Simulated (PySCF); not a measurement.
# What settings do to a single point of Nd(C7H7)

The sound run of Nd(C7H7) (singlet in the valence; each metal's 4f electrons, 3 of them, lie in its core potential, out of spins and levels) uses PySCF 2.14.0, RKS TPSS, Nd lcecp-1-SVP with ECP49, C def2-SVP, H def2-SVP; non-relativistic Hamiltonian with scalar-relativistic core potentials where named; density fitting; no spin-orbit coupling, grid (50, 194), threshold 1e-8 Eh and 55 cycles, at the relaxed geometry:

```xyz
15

Nd    0.0000    0.0000   -0.5746
C     1.6588    0.0000    1.2977
C     1.0342    1.2969    1.2977
C    -0.3691    1.6172    1.2977
C    -1.4945    0.7197    1.2977
C    -1.4945   -0.7197    1.2977
C    -0.3691   -1.6172    1.2977
C     1.0342   -1.2969    1.2977
H     2.7542    0.0000    1.2489
H     1.7173    2.1533    1.2489
H    -0.6129    2.6852    1.2489
H    -2.4815    1.1951    1.2489
H    -2.4815   -1.1950    1.2489
H    -0.6129   -2.6852    1.2489
H     1.7172   -2.1534    1.2489
```

There Nd1 has a Mulliken charge of 0.50 e and the dipole about the centre of mass is 7.26 D. Each run below changes one thing and starts from free metal ions and neutral atoms unless it says otherwise; with 55 cycles, smearing, a level shift and second-order steps follow where DIIS fails, and their cycles count. Energy shifts count from the sound run. On f atoms grids over 110 angular points are at least (60, 302).

| change | outcome | cycles | energy shift (eV) | largest force component (eV/Å) | charge on Nd1 (e) | dipole about the centre of mass (D) |
| --- | --- | --- | --- | --- | --- | --- |
| start from a density of up to 30 smeared cycles (not counted) | converged | 9 | 0.0000 | 0.01 | 0.50 | 7.26 |
| threshold 0.0001 | converged | 6 | 0.0001 | 0.01 | 0.51 | 7.30 |

Question: One further run converged with energy shift (eV) -12.45, largest force component (eV/Å) 18.54, charge on Nd1 (e) 0.62, dipole about the centre of mass (D) 6.83. Which change was it?
A. cycle limit 3
B. all coordinates × 1.12
C. grid (10, 14)

Answer: C.

Question: And the other changes listed?

Answer: 
| change | outcome | cycles | energy shift (eV) | largest force component (eV/Å) | charge on Nd1 (e) | dipole about the centre of mass (D) |
| --- | --- | --- | --- | --- | --- | --- |
| cycle limit 3 | not converged | 3 | – | – | – | – |
| all coordinates × 1.12 | converged | 11 | 5.79 | 4.18 | 0.70 | 8.64 |

Unsound on purpose, so not properties of the compound: grid (10, 14).

Forces carry noise of the integration grid, about 0.01 to 0.03 eV/Å.

No frequency check is given that shows the relaxed geometry to be a minimum. An lcecp potential fixes the number of 4f electrons, so in runs with it no electron can move into or out of that shell.

Timing: 7 timed runs behind this (inputs of 15 atoms; 1 unconverged or failed) lasted 3.5 to 86 s of wall time each (median 13 s), on 4 threads of Arm Neoverse V1. The hosts were shared with other jobs, which can slow a run.
